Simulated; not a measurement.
All-electron atom: In2+ in [Kr] 4d10 5s0.75 5p0.25 (fractional occupations, a model configuration). Method: scalar-relativistic Kohn-Sham, OLYP, spin-polarised, spherical densities, point nucleus; open shells are filled with parallel spins first (spin-orbit coupling, left out, can overturn this in heavy ions); computed with a radial shooting solver on a logarithmic mesh with Libxc functionals.

Unscreened Slater integrals over Kohn-Sham orbitals (cm^-1). They are taken over the spin-up orbitals.

integral    value
F0(5p,5p)   69488
F2(5p,5p)   37421
F0(5p,5s)   75804
G1(5p,5s)   49389
F0(5p,4d)   86999
F2(5p,4d)   23951
G1(5p,4d)  9036.8
G3(5p,4d)  7759.4
F0(5p,4p)   88904
F2(5p,4p)   18690
G0(5p,4p)  3603.7
G2(5p,4p)  4570.9
F0(5s,5s)   84853
F0(5s,4d)  103310
G2(5s,4d)   15576
F0(5s,4p)  106400
G1(5s,4p)  7016.1
F0(4d,4d)  171330
F2(4d,4d)   85493
F4(4d,4d)   56027
F0(4d,4p)  189490
F2(4d,4p)   94228
G1(4d,4p)  119180
G3(4d,4p)   73049
F0(4p,4p)  214410
F2(4p,4p)  112390

Derived for the open shells (J is the average intra-shell exchange parameter used in DFT+U). 5p: J = F2/5 = 7484 cm^-1.

Run time: the calculation behind this took 0.25 s on one thread (processor not recorded).
